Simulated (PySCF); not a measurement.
Ligands exchanged one at a time, Si OCH3-I. Gas-phase values, no solvent. One relaxed conformer stands for each flexible species; it need not be the lowest. Strings in code marks are SMILES.

These are M06-2X/def2-TZVP // PBE0-D3(BJ)/def2-SVP in PySCF values and carry that method's errors. Excitations are Tamm–Dancoff values on a coarser integration grid. The basis has no diffuse functions, so Rydberg states are missing or too high.

| species | LUMO (eV) | S1 excitation (TDA) (eV) | S1–T1 gap (TDA) (eV) | S1 oscillator strength |
|---|---|---|---|---|
| 1 of 4 OCH3 replaced by I (`CO[Si](I)(OC)OC`) | – | 6.54 | 0.42 | 0.017 |
| 2 of 4 OCH3 replaced by I (`CO[Si](I)(I)OC` (C–O–Si–I torsion 180°, I–Si–O–C torsion -62°)) | -0.37 | 5.41 | 0.44 | 0.041 |
| 3 of 4 OCH3 replaced by I (`CO[Si](I)(I)I` (C–O–Si–I torsion 60°)) | -1.38 | 4.60 | 0.32 | 0.000 |
| 4 of 4 OCH3 replaced by I (`I[Si](I)(I)I`) | -2.09 | 4.17 | – | 0.000 |
